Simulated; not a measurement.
Starting geometry of a relaxation: H8NSi3 (intended: SMILES [SiH2]N([SiH3])[SiH3]), positions of N2 and Si3 exchanged.

```xyz
12

Si    -1.5434     1.1589    -0.0618
N     -0.1827    -1.5447    -0.1755
Si    -0.0915     0.1889    -0.0492
Si     1.4652     0.9337     0.1831
H     -2.3645     0.8054    -1.2168
H     -2.2612     1.0445     1.2083
H      0.3598    -1.9496    -1.4713
H     -1.5949    -1.9021    -0.0682
H      0.5778    -2.1487     0.9174
H      1.9209     0.7322     1.5630
H      1.2853     2.3606    -0.0976
H      2.4293     0.3209    -0.7314
```
Charge 0, spin multiplicity 2.

Question: Does this structure survive relaxation with PBE/def2-TZVP, unrestricted, and what comes out?

Answer: After 40 energy evaluations the energy has fallen by 297.2 kcal/mol and it rearranges. Against the start: Newly counted as bonds: N2–H7 (1.46 → 1.02 Å), N2–H8 (1.46 → 1.02 Å), N2–H9 (1.46 → 1.03 Å). The end point (C1): minimum.

Final geometry:
```xyz
12

Si    -1.9141     0.8551     0.1631
N     -0.0471    -1.7914     0.0918
Si    -0.2707    -0.1618    -1.1402
Si     1.5559     0.9843    -0.1197
H     -1.9645     2.3095    -0.2309
H     -3.3116     0.3336    -0.0975
H      0.7331    -2.3821    -0.2122
H     -0.8987    -2.3606     0.0727
H      0.1195    -1.4964     1.0609
H      1.8822     0.3767     1.2253
H      1.2860     2.4427     0.0977
H      2.8300     0.8905    -0.9111
```

Another start of this set ends 35.2 kcal/mol lower at this level (the intended structure, SMILES [SiH2]N([SiH3])[SiH3]; C1). At the end point <S²> = 0.76. Bonds are judged by distance (1.2 times the sum of covalent radii, 1.32 for bridging hydrogen, 1.5 where pieces are held stiffly; atoms across a flat four-ring of two O, N, S or halogen bridges, and doubly bridged s-block atoms, are not joined).
